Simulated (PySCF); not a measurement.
All runs: PySCF with density fitting, gas phase, non-relativistic, closed shells, each molecule at its own PBE0-D3(BJ)/def2-SVP geometry. Shieldings use GIAOs. All basis functions are spherical. Basis functions per molecule: 43–50 in STO-3G, 102–132 in 6-31G*.

HOMO energy (eV):

```json
{"molecule": "C=CCOC(C)=O", "PBE0/STO-3G": "-4.27", "PBE0/6-31G*": "-7.41"}
{"molecule": "O=C1CCOCC1", "PBE0/STO-3G": "-4.16", "PBE0/6-31G*": "-6.90"}
{"molecule": "OCC(Cl)(Cl)Cl", "PBE0/STO-3G": "-5.59", "PBE0/6-31G*": "?"}
{"molecule": "C=CC(=O)OCC", "PBE0/STO-3G": "-4.29", "PBE0/6-31G*": "-7.69"}
{"molecule": "CCc1ccccc1", "PBE0/STO-3G": "-5.20", "PBE0/6-31G*": "-6.70"}
{"molecule": "COC(=O)C1CC1", "PBE0/STO-3G": "-4.28", "PBE0/6-31G*": "-7.67"}
{"molecule": "[SiH3][SiH]([SiH3])CCl", "PBE0/STO-3G": "-5.74", "PBE0/6-31G*": "-7.83"}
```

Q: Predict the missing value of `OCC(Cl)(Cl)Cl` from the other molecules.

A: The basis change moves the other 6 molecules by -2.71 eV on average (standard deviation 0.77), which puts `OCC(Cl)(Cl)Cl` at -5.59 − 2.71 = -8.30 eV. A straight line through the pairs, y = 0.057x − 7.10, gives -7.42 eV. The run gave -8.53 eV: the mean change misses by 0.23, the line by 1.11 eV.

Q: Which of the two rules would one have trusted beforehand?

A: Leaving out each listed molecule in turn and predicting it from the rest, the mean change misses by 0.732 eV on average and the line by 0.663; so neither has a clear lead.

Q: How even is the effect, and which conclusions about the order would change?

A: Among the 6 molecules with both values given it runs from -3.40 eV for `C=CC(=O)OCC` to -1.50 eV for `CCc1ccccc1`; `OCC(Cl)(Cl)Cl` moves by -2.94 eV, inside this range. The change is of one sign for all of them. Of the 15 pairs among the 6, 4 change order, the widest-spaced at PBE0/STO-3G being `O=C1CCOCC1` and `CCc1ccccc1`, 1.04 eV apart there.

The figures describe these molecules alone; neither level is taken as the truth.

Wall time of the runs with 9 to 18 atoms in the input: PBE0/STO-3G NMR shielding (7 runs), 2.5 to 12 s each; PBE0/6-31G* NMR shielding (7 runs), 7.2 to 32 s each. They ran on one thread (processor not recorded). Each time covers all that its run computed.
